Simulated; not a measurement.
Consider the ligand exchange at the Si–C bond: `[SiH3]/C=C/Cl` + `[NH2][AlH][Cl]` → `[SiH3][NH][AlH][Cl]` + `C=CCl`.

Isolated molecules relaxed with PBE0-D4/def2-TZVP; ΔE leaves out vibrations. CCSD(T)/CBS adds triple-zeta CCSD(T) − MP2 to the extrapolated MP2 energy (def2 sets, frozen cores). This one scheme is used for every species. Each species was taken in one conformer, which may not be the lowest.

```
              species  MP2/def2-SVP energy (Eh)
      `[SiH3]/C=C/Cl`                -827.25634
     `[NH2][AlH][Cl]`                -757.82852
`[SiH3][NH][AlH][Cl]`               -1047.95241
              `C=CCl`                -537.15011
```

Q: Work out ΔE.

A: ΔE = (-1047.95241) + (-537.15011) − (-827.25634) − (-757.82852) = -0.01766 Eh = -11.1 kcal/mol. CCSD(T)/CBS gives -10.9 kcal/mol.

Largest T1 diagnostic among the species: 0.011.

From PBE to PBE0 (25 % exact exchange), in def2-TZVPP and without D4, ΔE moves by −1.0 kcal/mol. In def2-TZVPP, CCSD(T) changes the Hartree–Fock value by +1.7 kcal/mol (the triples alone add +0.3 kcal/mol) and MP2 changes it by +1.8 kcal/mol.

Wall times of runs on species here (6 to 9 atoms): CCSD(T)/def2-SVP single point (4 runs), 0.35 to 3.7 s each; PBE0-D4/def2-TZVP vibrational analysis (4 runs), 15 s to 3.2 min each. They ran on 2 to 4 threads of various Arm Neoverse and Intel Xeon processors (where recorded). Some hosts were shared with other jobs. The program was a development build.
